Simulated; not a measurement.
Reactions of ClGeH (`[Cl][GeH]`).

Program: an electronic-structure code. Geometries: PBE0-D4/def2-TZVP. ΔE: electronic, gas phase. CCSD(T)/CBS is the MP2 limit (def2-TZVPP, def2-QZVPP) plus CCSD(T) − MP2 in def2-TZVPP, frozen cores. This one scheme is used for every species. Elements past krypton have def2 core potentials. For Cd, Ge outer-core shells are correlated without core-valence functions, which leaves a few kJ/mol of doubt a bond. Scalar relativity is left out up to krypton. One conformer a species, not always the lowest.

Order these by ΔE at CCSD(T)/CBS, lowest first. (Best estimate.)
A. `[Cl][GeH]` + `NB1CCO1` → `[NH2][Ge][Cl]` + `B1CCO1`
B. `[Cl][GeH]` + `OCCCCl` → `[Cl][Ge][Cl]` + `CCCO`
C. `[Cl][GeH]` + `CCO[SiH2]C` → `[CH3][GeH]` + `CCO[SiH2]Cl`
D. `[Cl][GeH]` + `C[N](C)[Cd][OH]` → `C[N](C)[GeH]` + `[OH][Cd][Cl]`
E. `[Cl][GeH]` + CH₄ → `[CH3][GeH]` + HCl
F. `[Cl][GeH]` + `FB(F)O[SiH3]` → `[SiH3][O][GeH]` + `FB(F)Cl`

B (-198.5 kJ/mol), D (-120.9 kJ/mol), A (+11.0 kJ/mol), C (+24.5 kJ/mol), F (+86.5 kJ/mol), E (+138.8 kJ/mol).

Largest T1 diagnostic: 0.016, for `C[N](C)[GeH]`.

Wall times of runs on species here: PBE0-D4/def2-TZVP vibrational analysis (16 runs), 1.5 s to 5.1 min each. They ran on 2 to 4 threads of various AMD EPYC, Arm Neoverse and Intel Xeon processors (where recorded). Some shared hosts; development build.
